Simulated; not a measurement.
Computed with an electronic-structure code on PBE0-D4/def2-TZVP structures; ΔE is electronic, products minus reactants. CCSD(T)/CBS is the MP2 limit (def2-TZVPP, def2-QZVPP) plus CCSD(T) − MP2 in def2-TZVPP, frozen cores. This one scheme is used for every species. Functionals use def2-TZVPP. def2 core potentials past Kr. For Sn outer-core shells are correlated without core-valence functions, which leaves a few kJ/mol of doubt a bond. One conformer a species, not always the lowest.

Reaction (cleavage of the Sn–B bond): `O[BH][SnH2][F]` + `OC(F)(F)F` → `[F][SnH2][O]C(F)(F)F` + `BO`

CCSD(T)/CBS gives -0.37 eV.

Q: Another level gave -0.35 eV. Which?
A. r2SCAN-D4/def2-TZVPP
B. PBE0-D4/def2-TZVPP
C. CCSD(T)/def2-TZVPP
D. PBE/def2-TZVPP

A: C. CCSD(T)/def2-TZVPP -0.35, PBE0-D4 -0.22, PBE -0.17, r2SCAN-D4 -0.30 eV.

Largest T1 diagnostic among the species: 0.015.

In def2-TZVPP, CCSD(T) changes the Hartree–Fock value by +0.24 eV (the triples alone add +0.02 eV) and MP2 changes it by +0.22 eV. From PBE to PBE0 (25 % exact exchange), in def2-TZVPP and without D4, ΔE moves by −0.04 eV.

CCSD(T)/CBS has its own doubt, a few kJ/mol and more with outer-core shells, so smaller differences from it don't rank the levels.

Wall times of runs on species here (5 to 9 atoms): PBE0-D4/def2-TZVPP single point (4 runs), 0.65 to 6.5 s each; PBE0-D4/def2-TZVP vibrational analysis (3 runs), 13 s to 1.9 min each. They ran on 2 threads of AMD EPYC 7B13 or AMD EPYC 7R13 (where recorded). Some hosts were shared, and the program was a development build.
